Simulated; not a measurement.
Db2.75+, 102.25 electrons, occupied as [Rn] 5f14 6d(up 1, down 1) 7s(up 0.25, down 0) (fractional occupations, a model configuration).

Method: scalar-relativistic Kohn-Sham, LDA (Slater exchange, Perdew-Wang correlation), spin-polarised, spherical densities, finite nucleus; Fermi nuclear charge, rms radius 5.96 fm (estimated from 0.836 A^(1/3) + 0.57 fm); computed with a radial shooting solver on a logarithmic mesh with Libxc functionals.

Energy parts (hartree):
part                        energy
total                  -39428.0245
kinetic                 49604.2097
electron-nucleus      -102703.5978
Hartree                 14255.5283
exchange-correlation     -584.1648

Orbitals (lengths in bohr, moments of r in powers of bohr; r(max) is where P^2 peaks; r(90%) holds 90 % of the orbital's charge):
orbital,occ.,eigenvalue (hartree),<r>,<r^4>,r(max),r(90%)
1s up,1,-5936.416,0.01106,9.336e-08,0.006220,0.0208
1s down,1,-5936.416,0.01106,9.336e-08,0.006220,0.0208
2s up,1,-1172.382,0.04638,0.00001187,0.03883,0.0730
2s down,1,-1172.381,0.04638,0.00001187,0.03883,0.0730
2p up,3,-919.5730,0.04521,0.00001276,0.03477,0.0743
2p down,3,-919.5730,0.04521,0.00001276,0.03477,0.0743
3s up,1,-308.8133,0.1203,0.0004188,0.1112,0.177
3s down,1,-308.8132,0.1203,0.0004188,0.1112,0.177
3p up,3,-240.6225,0.1279,0.0005661,0.1176,0.192
3p down,3,-240.6224,0.1279,0.0005661,0.1176,0.192
3d up,5,-193.2487,0.1173,0.0004479,0.09688,0.181
3d down,5,-193.2486,0.1173,0.0004479,0.09688,0.181
4s up,1,-85.30571,0.2574,0.007967,0.2464,0.368
4s down,1,-85.30561,0.2574,0.007967,0.2464,0.368
4p up,3,-63.16437,0.2837,0.01207,0.2704,0.409
4p down,3,-63.16426,0.2837,0.01207,0.2704,0.409
4d up,5,-45.12219,0.2929,0.01472,0.2729,0.431
4d down,5,-45.12207,0.2929,0.01472,0.2729,0.431
4f up,7,-27.46464,0.2806,0.01415,0.2314,0.429
4f down,7,-27.46453,0.2806,0.01415,0.2314,0.429
5s up,1,-21.16086,0.5151,0.1225,0.4959,0.725
5s down,1,-21.16071,0.5151,0.1225,0.4959,0.725
5p up,3,-13.91891,0.5892,0.2152,0.5603,0.836
5p down,3,-13.91872,0.5892,0.2152,0.5603,0.836
5d up,5,-7.57119,0.6746,0.3974,0.6209,0.977
5d down,5,-7.57093,0.6746,0.3974,0.6209,0.977
6s up,1,-4.00264,1.108,2.682,1.021,1.57
6s down,1,-4.00200,1.108,2.679,1.021,1.57
6p up,3,-2.26792,1.399,7.153,1.246,2.01
6p down,3,-2.26624,1.398,7.120,1.246,2.01
5f up,7,-1.77969,0.8963,1.738,0.7221,1.40
5f down,7,-1.77915,0.8960,1.732,0.7221,1.39
7s up,0.25,-0.99071,2.652,86.28,2.413,3.75
7s down,0,-0.98246,2.652,86.56,2.409,3.76
6d up,1,-0.93950,2.083,39.40,1.734,3.11
6d down,1,-0.93397,2.078,39.08,1.730,3.10

The highest occupied level is 6d down at -25.415 eV. The configuration is held as typed, so some empty levels lie below it. Summed over all electrons, <r^2> = 52.54 bohr^2, which gives a Langevin (diamagnetic) susceptibility term of -41.6 x 10^-6 cm^3/mol. Spin moment in Bohr magnetons: 0.25. The spin density at the nucleus is 228.7 e/bohr^3 (1s 0.7, 2s 0.2, 3s 0.1, 4s 0.0, 5s 0.0, 6s -1.4, 7s 229.2). The density falls to 0.001 e/bohr^3 at r = 3.73 bohr. The electron density at the nucleus is 2.126e+07 e/bohr^3 (large components only).

The run behind this took 0.43 s on one thread (processor not recorded).
